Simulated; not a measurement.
Results of a calculation; reference values are marked as such.
Species: the actinium ion Ac+. Configuration: [Rn] 7s2 (the NIST ground configuration).

Code: a radial shooting solver on a logarithmic mesh with Libxc functionals. Model: Dirac Kohn-Sham, PBE, spin-unpolarised, spherical densities, point nucleus.

Energy parts (eV):
| part | energy |
|---|---|
| total | -701669.94 |
| kinetic | 846367.33 |
| electron-nucleus | -1798770.86 |
| Hartree | 262988.10 |
| exchange-correlation | -12254.51 |

Orbitals (lengths in bohr, moments of r in powers of bohr; r(max) is where P^2 peaks):
| orbital | occ. | eigenvalue (eV) | <r^4> | r(max) | small-component weight |
|---|---|---|---|---|---|
| 1s1/2 | 2 | -106898.2 | 2.327e-07 | 0.008600 | 1.18e-01 |
| 2s1/2 | 2 | -19718.04 | 0.00003214 | 0.05100 | 2.77e-02 |
| 2p1/2 | 2 | -18988.44 | 0.00001858 | 0.03671 | 2.78e-02 |
| 2p3/2 | 4 | -15737.01 | 0.00003335 | 0.04527 | 2.38e-02 |
| 3s1/2 | 2 | -4921.089 | 0.001147 | 0.1438 | 9.44e-03 |
| 3p1/2 | 2 | -4590.878 | 0.0009798 | 0.1334 | 9.39e-03 |
| 3p3/2 | 4 | -3848.401 | 0.001502 | 0.1504 | 8.21e-03 |
| 3d3/2 | 4 | -3321.074 | 0.0009603 | 0.1160 | 8.11e-03 |
| 3d5/2 | 6 | -3167.992 | 0.001087 | 0.1206 | 7.81e-03 |
| 4s1/2 | 2 | -1227.802 | 0.02378 | 0.3208 | 3.37e-03 |
| 4p1/2 | 2 | -1080.787 | 0.02448 | 0.3172 | 3.27e-03 |
| 4p3/2 | 4 | -890.6008 | 0.03630 | 0.3507 | 2.82e-03 |
| 4d3/2 | 4 | -655.1464 | 0.03909 | 0.3393 | 2.61e-03 |
| 4d5/2 | 6 | -619.9103 | 0.04369 | 0.3491 | 2.50e-03 |
| 4f5/2 | 6 | -311.4016 | 0.05058 | 0.3000 | 2.16e-03 |
| 4f7/2 | 8 | -302.5273 | 0.05347 | 0.3043 | 2.11e-03 |
| 5s1/2 | 2 | -268.6712 | 0.4596 | 0.6750 | 1.04e-03 |
| 5p1/2 | 2 | -213.4275 | 0.5671 | 0.6978 | 9.45e-04 |
| 5p3/2 | 4 | -170.7853 | 0.8523 | 0.7700 | 7.96e-04 |
| 5d3/2 | 4 | -90.4715 | 1.578 | 0.8440 | 6.10e-04 |
| 5d5/2 | 6 | -84.3018 | 1.788 | 0.8685 | 5.78e-04 |
| 6s1/2 | 2 | -47.3991 | 11.68 | 1.464 | 2.43e-04 |
| 6p1/2 | 2 | -32.0351 | 19.51 | 1.610 | 1.92e-04 |
| 6p3/2 | 4 | -25.2079 | 31.76 | 1.802 | 1.52e-04 |
| 7s1/2 | 2 | -9.2582 | 433.1 | 3.556 | 4.15e-05 |

The highest occupied level is 7s1/2 at -9.258 eV. The density falls to 0.001 e/bohr^3 at r = 5.15 bohr. Summed over all electrons, <r^2> = 87.74 bohr^2, which gives a Langevin (diamagnetic) susceptibility term of -69.5 x 10^-6 cm^3/mol.

The run behind this needed 0.26 s on one thread (processor not recorded).
